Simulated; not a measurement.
Q: Charge is removed step by step from the 6s level of Rn+, starting from [Hg] 6p5. Level of theory: scalar-relativistic Kohn-Sham, LDA (Slater exchange, Perdew-Wang correlation), spin-unpolarised, spherical densities, finite nucleus; Fermi nuclear charge, rms radius 5.6915 fm (a radial shooting solver on a logarithmic mesh with Libxc functionals). At the starting occupation the eigenvalue is -31.059 eV. Estimate the energy to remove one whole electron from this level, the eigenvalue at the end, and how far E(n) bends from a straight line.

A: Delta-SCF 36.380 eV; final eigenvalue -41.852 eV; the deviation from the straight line is -1.349 eV at 0.5 electron removed, the largest on the grid computed. Slater's transition state (half an electron removed) gives 36.361 eV. Integrating minus the eigenvalue over the occupation (Janak's theorem) gives 36.393 eV. In this scalar-relativistic scheme the density is built from large components alone, so the theorem holds only approximately. The mean slope of the eigenvalue, de/dn, is 10.8 eV per electron.

Time and hardware: 11 timed runs behind this needed 0.16 to 0.17 s of wall time each (median 0.16 s), on one thread (processor not recorded).
